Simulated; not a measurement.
Single points on Cu2(O2CCF3)4(NCMe)2 (C₁₂H₆Cu₂F₁₂N₂O₈).

```yaml
crystal:
  periodic: [false, false, false]
  atoms:
    - {symbol: Cu, position_ang: [0.100529, -0.572649, -1.282509]}
    - {symbol: N, position_ang: [0.592548, -0.476392, -3.402753]}
    - {symbol: C, position_ang: [1.428534, 0.180921, -3.889618]}
    - {symbol: C, position_ang: [2.487720, 1.033339, -4.394593]}
    - {symbol: Cu, position_ang: [-0.090096, -0.373738, 1.351529]}
    - {symbol: N, position_ang: [-0.578614, 0.047577, 3.432845]}
    - {symbol: C, position_ang: [-1.401420, 0.786559, 3.813504]}
    - {symbol: C, position_ang: [-2.443433, 1.725546, 4.182300]}
    - {symbol: O, position_ang: [-1.134471, 1.023825, -1.346806]}
    - {symbol: C, position_ang: [-1.742191, 1.354762, -0.293541]}
    - {symbol: C, position_ang: [-2.789861, 2.490872, -0.477717]}
    - {symbol: F, position_ang: [-3.384248, 2.812469, 0.690825]}
    - {symbol: F, position_ang: [-2.187922, 3.595048, -0.959097]}
    - {symbol: F, position_ang: [-3.743890, 2.107747, -1.343171]}
    - {symbol: O, position_ang: [-1.616287, 0.900452, 0.875065]}
    - {symbol: O, position_ang: [1.661858, 0.716624, -0.997778]}
    - {symbol: C, position_ang: [1.802347, 1.334965, 0.091045]}
    - {symbol: C, position_ang: [2.891640, 2.446509, 0.111378]}
    - {symbol: F, position_ang: [3.875425, 2.111659, 0.964843]}
    - {symbol: F, position_ang: [2.354072, 3.614225, 0.508728]}
    - {symbol: F, position_ang: [3.437059, 2.629240, -1.109974]}
    - {symbol: O, position_ang: [1.188369, 1.179762, 1.180715]}
    - {symbol: O, position_ang: [-1.480338, -1.791630, -1.115678]}
    - {symbol: C, position_ang: [-1.817395, -2.220059, 0.021143]}
    - {symbol: C, position_ang: [-2.989444, -3.244621, 0.044052]}
    - {symbol: F, position_ang: [-3.195193, -3.788484, -1.162286]}
    - {symbol: F, position_ang: [-2.741261, -4.228344, 0.924803]}
    - {symbol: F, position_ang: [-4.117095, -2.603365, 0.424530]}
    - {symbol: O, position_ang: [-1.365962, -1.911487, 1.158529]}
    - {symbol: O, position_ang: [1.332961, -2.099475, -0.860114]}
    - {symbol: C, position_ang: [1.770899, -2.256129, 0.313028]}
    - {symbol: C, position_ang: [2.838001, -3.381082, 0.456394]}
    - {symbol: F, position_ang: [3.414846, -3.366055, 1.664928]}
    - {symbol: F, position_ang: [3.795935, -3.231845, -0.478490]}
    - {symbol: F, position_ang: [2.246001, -4.578996, 0.275549]}
    - {symbol: O, position_ang: [1.454024, -1.650173, 1.372164]}
    - {symbol: H, position_ang: [2.091263, 1.759269, -5.131323]}
    - {symbol: H, position_ang: [2.916871, 1.583977, -3.532103]}
    - {symbol: H, position_ang: [3.283394, 0.429015, -4.872743]}
    - {symbol: H, position_ang: [-3.250190, 1.215638, 4.744494]}
    - {symbol: H, position_ang: [-2.032214, 2.546362, 4.802046]}
    - {symbol: H, position_ang: [-2.862754, 2.148161, 3.245900]}
basis:
  gaussian: {orbitals: def2-SVP, fitting: {mean_field: def2-universal-jkfit}, initial_orbitals: start.molden}
magnetization: {spin_polarized: true, initial_magnetization: 2}
hamiltonian: {xc: {text: "exchange = 0.50*pbe_x + 0.50*exact_x\ncorrelation = pbe_c"}}
scf: {omitted_lower_state_checks: [starts]}
output: {orbitals: {seedname: orbitals}}
```

The file start.molden holds the orbitals of an earlier run on this structure, at another level or in another basis.

```sh
$ dft run in.yaml --threads 2 --pin off --events-out ev --progress --plain --max-ram 32768MiB --backend cuda --devices 0, --max-vram 18GiB
```

It prints (some lines left out):

```
Functional definition: unnamed
3230 factors; integrals over basis functions are off by at most 2.4e-1 eV
mean field evaluation 1: about -153647.2604 eV, gradient 1.3e1 eV
mean field evaluation 2: about -153648.2908 eV, gradient 1.3e0 eV
mean field evaluation 4: about -153648.3077 eV, gradient 9.6e-2 eV
mean field evaluation 8: about -153648.3077 eV, gradient 1.7e-5 eV
mean field -153648.30771233 eV, -5646.4711618646 hartree, gradient 1.7e-5 eV, S^2 2.004888; 0 other end points of the search recorded, 0 dependent functions left out
reference -153648.30775430 eV, -5646.4711634071 hartree; 162, 160 occupied and 406, 408 virtual orbitals, 3230 factors
Total energy: -153648.30775430 eV, -5646.4711634071 hartree
Checks for a lower state left out: starts
```

Hardware: 2 threads of AMD EPYC 7R13 on a shared host and a share (18 GiB) of an NVIDIA H100 80GB HBM3. Wall time 20 s, peak host memory 1.3 GiB.

The first input with `hamiltonian: {xc: pbe0, dispersion: d4}`, `output: {forces: true, orbitals: {seedname: orbitals}}` (abridged; 14 s):

```
Functional definition: PBE0
mean field -153647.05645709 eV, -5646.4251790825 hartree, gradient 2.2e-5 eV, S^2 2.004492
Total energy: -153648.61539721 eV, -5646.4824690753 hartree
Atom 0 force    -0.008992    -0.079236    -0.285933 eV/Å
Atom 1 force     1.261794     0.987795    -0.778953 eV/Å
Atom 2 force    -1.083259    -0.839086     0.701288 eV/Å
Atom 3 force     0.119314     0.089332    -0.082997 eV/Å
Atom 4 force     0.010637    -0.035166     0.294003 eV/Å
Atom 5 force    -1.241759     1.117466     0.618726 eV/Å
Atom 6 force     1.066174    -0.955459    -0.564593 eV/Å
Atom 7 force    -0.117381     0.103219     0.068258 eV/Å
Atom 8 force    -0.359056     0.042307     1.108454 eV/Å
Atom 9 force     0.272920    -0.292168     0.037188 eV/Å
Atom 10 force    -0.294126     0.315433    -0.058736 eV/Å
Atom 11 force     0.414491    -0.209783    -0.846565 eV/Å
Atom 12 force    -0.449317    -0.762746     0.337787 eV/Å
Atom 13 force     0.660705     0.298967     0.613011 eV/Å
Atom 14 force     0.141877     0.202596    -1.125500 eV/Å
Atom 15 force    -0.136652     0.372273     1.078470 eV/Å
Atom 16 force    -0.268380    -0.298495     0.019581 eV/Å
Atom 17 force     0.301851     0.312684     0.013211 eV/Å
Atom 18 force    -0.679040     0.261707    -0.608067 eV/Å
Atom 19 force     0.404889    -0.808600    -0.280471 eV/Å
Atom 20 force    -0.376219    -0.111333     0.879321 eV/Å
Atom 21 force     0.355029    -0.127400    -1.107560 eV/Å
Atom 22 force    -0.026681    -0.148692     1.155565 eV/Å
Atom 23 force     0.261772     0.265277    -0.019582 eV/Å
Atom 24 force    -0.289724    -0.246712     0.011312 eV/Å
Atom 25 force     0.114376     0.365465     0.873584 eV/Å
Atom 26 force    -0.209975     0.679830    -0.627270 eV/Å
Atom 27 force     0.759523    -0.475671    -0.263231 eV/Å
Atom 28 force    -0.162482     0.009725    -1.122613 eV/Å
Atom 29 force     0.159170     0.166264     1.105905 eV/Å
Atom 30 force    -0.281113     0.244313    -0.006526 eV/Å
Atom 31 force     0.251913    -0.282366     0.032737 eV/Å
Atom 32 force    -0.386134    -0.043029    -0.872249 eV/Å
Atom 33 force    -0.649839    -0.134687     0.662205 eV/Å
Atom 34 force     0.448736     0.822377     0.127401 eV/Å
Atom 35 force     0.019853    -0.320120    -1.123980 eV/Å
Atom 36 force     0.070608    -0.200618     0.199337 eV/Å
Atom 37 force    -0.132448    -0.158740    -0.202766 eV/Å
Atom 38 force    -0.223464     0.127654     0.134826 eV/Å
Atom 39 force     0.225666     0.101540    -0.152160 eV/Å
Atom 40 force    -0.074702    -0.226948    -0.166880 eV/Å
Atom 41 force     0.129446    -0.129171     0.224460 eV/Å
Dipole moment:     0.030161     1.100240    -0.083872 e Å
Checks for a lower state left out: starts
```

First input, but with `hamiltonian: {xc: pbe, dispersion: d4}`, `output: {forces: true, orbitals: {seedname: orbitals}}` (abridged; 12 s):

```
Functional definition: PBE
mean field -153648.02555934 eV, -5646.4607929334 hartree, gradient 1.9e-5 eV, S^2 2.002188
Total energy: -153649.79742066 eV, -5646.5259076359 hartree
Atom 0 force     0.000421     0.004546     0.001563 eV/Å
Atom 1 force    -0.000277    -0.001638    -0.004004 eV/Å
Atom 2 force    -0.000671     0.002512     0.006042 eV/Å
Atom 3 force    -0.000807    -0.001616    -0.002127 eV/Å
Atom 4 force     0.000525     0.004863    -0.002149 eV/Å
Atom 5 force     0.000265    -0.000949     0.004167 eV/Å
Atom 6 force     0.000625     0.001419    -0.006136 eV/Å
Atom 7 force     0.000747    -0.001284     0.002234 eV/Å
Atom 8 force    -0.006527    -0.004392     0.008811 eV/Å
Atom 9 force     0.006154    -0.002776     0.012394 eV/Å
Atom 10 force     0.001309     0.002548    -0.000168 eV/Å
Atom 11 force     0.001936     0.000229    -0.004193 eV/Å
Atom 12 force    -0.003486    -0.003733     0.000822 eV/Å
Atom 13 force     0.001588     0.001359     0.002544 eV/Å
Atom 14 force    -0.009367     0.001993    -0.019572 eV/Å
Atom 15 force     0.007157     0.005548     0.014441 eV/Å
Atom 16 force    -0.000311    -0.010691    -0.000372 eV/Å
Atom 17 force    -0.004053     0.004625    -0.000642 eV/Å
Atom 18 force    -0.001713    -0.000416    -0.002805 eV/Å
Atom 19 force     0.002932    -0.002348     0.000549 eV/Å
Atom 20 force    -0.000945     0.000724     0.002238 eV/Å
Atom 21 force     0.004925    -0.001452    -0.013451 eV/Å
Atom 22 force    -0.001534    -0.000219     0.013770 eV/Å
Atom 23 force     0.011567    -0.003491    -0.001887 eV/Å
Atom 24 force    -0.005546     0.000824    -0.001749 eV/Å
Atom 25 force     0.000655     0.000777     0.004591 eV/Å
Atom 26 force    -0.000949     0.003523    -0.002786 eV/Å
Atom 27 force     0.002040    -0.002911    -0.000730 eV/Å
Atom 28 force    -0.003047     0.002353    -0.009216 eV/Å
Atom 29 force     0.002445     0.003384     0.006517 eV/Å
Atom 30 force    -0.012229    -0.003086     0.006511 eV/Å
Atom 31 force     0.004196    -0.000181     0.002847 eV/Å
Atom 32 force    -0.002037    -0.001555    -0.004864 eV/Å
Atom 33 force    -0.001187    -0.001637     0.001649 eV/Å
Atom 34 force     0.003058     0.006370     0.000173 eV/Å
Atom 35 force     0.002190    -0.003425    -0.015007 eV/Å
Atom 36 force     0.000095    -0.000004     0.000067 eV/Å
Atom 37 force     0.000506     0.000658     0.000070 eV/Å
Atom 38 force     0.000275    -0.000561    -0.000384 eV/Å
Atom 39 force    -0.000339    -0.000528     0.000465 eV/Å
Atom 40 force    -0.000121     0.000013    -0.000011 eV/Å
Atom 41 force    -0.000465     0.000624    -0.000211 eV/Å
Dipole moment:     0.026231     1.004481    -0.076432 e Å
Checks for a lower state left out: starts
```

As the first input, with `hamiltonian: {xc: {text: "exchange = 0.85*pbe_x + 0.15*exact_x\ncorrelation = pbe_c"}}` (abridged; 9 s):

```
Functional definition: unnamed
mean field -153647.16236236 eV, -5646.4290710297 hartree, gradient 2.1e-5 eV, S^2 2.003733
Total energy: -153647.16243683 eV, -5646.4290737662 hartree
Checks for a lower state left out: starts
```

As the first input, with `gaussian: {orbitals: STO-3G}`, `hamiltonian: {xc: hf}` (abridged; 14 s):

```
Functional definition: HF
mean field evaluation 16: about -151513.6736 eV, gradient 4.2e0 eV
mean field evaluation 32: about -151515.1966 eV, gradient 1.2e-5 eV
mean field -151515.19662633 eV, -5568.0807753288 hartree, gradient 1.0e-5 eV, S^2 3.930339
Total energy: -151515.19662633 eV, -5568.0807753288 hartree
Checks for a lower state left out: starts
```

Geometry: PBE-D4/def2-SVP.

Single mean-field runs in def2-SVP are fitted with def2-universal-jkfit. At HF/STO-3G the charge 0 triplet is spin-contaminated (final ⟨S²⟩ up to 3.93, 2.00 for a pure state).
